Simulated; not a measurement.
Correlation energies from several functionals, in hartree. Species: No2+ [Rn] 5f14; Sb [Kr] 4d10 5s2 5p3; Sb4+ [Kr] 4d10 5s1; Cs [Xe] 6s1. All-electron calculation, non-relativistic Kohn-Sham, exchange-only PBE, spin-polarised, spherical densities, point nucleus. Program: a radial shooting solver on a logarithmic mesh with Libxc functionals. Every spin shell is full or empty, so the densities are truly spherical. Functionals are evaluated on that one density, not self-consistently.

functional     No2+       Sb     Sb4+       Cs
PW92        -10.910  -4.8310  -4.6706  -5.2557
VWN5        -10.953  -4.8525  -4.6914  -5.2780
Wigner      -5.4567  -2.6477  -2.5228  -2.9008
P86         -7.3567  -3.0627  -2.9313  -3.3541
AM05        -10.339  -4.5028  -4.3566  -4.9020
TPSS        -6.5768  -2.6998  -2.5909  -2.9537
revTPSS     -6.6215  -2.7334  -2.6179  -2.9893
SCAN        -6.6421  -2.6981  -2.5733  -2.9508
B95         -8.2368  -3.2807  -3.1855  -3.6109

Timing: 4 timed runs behind this took 0.38 to 0.64 s of wall time each, on one thread (processor not recorded).
